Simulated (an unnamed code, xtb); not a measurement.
One start relaxed at several levels (xtb for GFN2-xTB, else the unnamed code in def2-TZVP; the unnamed code runs restricted): B2F4, start arrangement: direct bond, ends eclipsed.

```xyz
6

B     -0.2596    -0.5502    -0.5792
B      0.2596     0.5502     0.5792
F     -0.5419    -0.1137    -1.8899
F     -0.4130    -1.9104    -0.2407
F      0.4130     1.9104     0.2407
F      0.5419     0.1137     1.8899
```
Charge 0, spin multiplicity 1.

The start has about D2h symmetry, which a relaxation tends to keep; saddle points are then followed down their imaginary modes, and whether a run stops on one can hang on numerical noise. Bonds are judged by distance (1.2 times the sum of covalent radii, 1.32 for bridging hydrogen, 1.5 where pieces are held stiffly; atoms across a flat four-ring of two O, N, S or halogen bridges, and doubly bridged s-block atoms, are not joined).

```json
[
 {"level": "GFN2-xTB", "first stationary point": "first-order saddle, 25i cm⁻¹", "lowering from it (kcal/mol)": "0.6", "final structure": "network as at the start; three-dimensional, 5 bonds (2 B with 3 neighbours, 4 F with 1 neighbour) FB(F)B(F)F", "point group": "D2d", "B–B bonds (Å)": "1.718", "B–F bonds (Å)": "1.316", "lowest mode (cm⁻¹)": "26", "rough cost (core-s, shared machine)": "-"},
 {"level": "PBE-D3(BJ)", "first stationary point": "very flat minimum (lowest mode 3i cm⁻¹; its symmetry is not resolved)", "lowering from it (kcal/mol)": "0.0", "final structure": "network as at the start; planar, 5 bonds (2 B with 3 neighbours, 4 F with 1 neighbour) FB(F)B(F)F", "point group": "D2h", "B–B bonds (Å)": "1.730", "B–F bonds (Å)": "1.329", "lowest mode (cm⁻¹)": "3i", "rough cost (core-s, shared machine)": "40"}
]
```
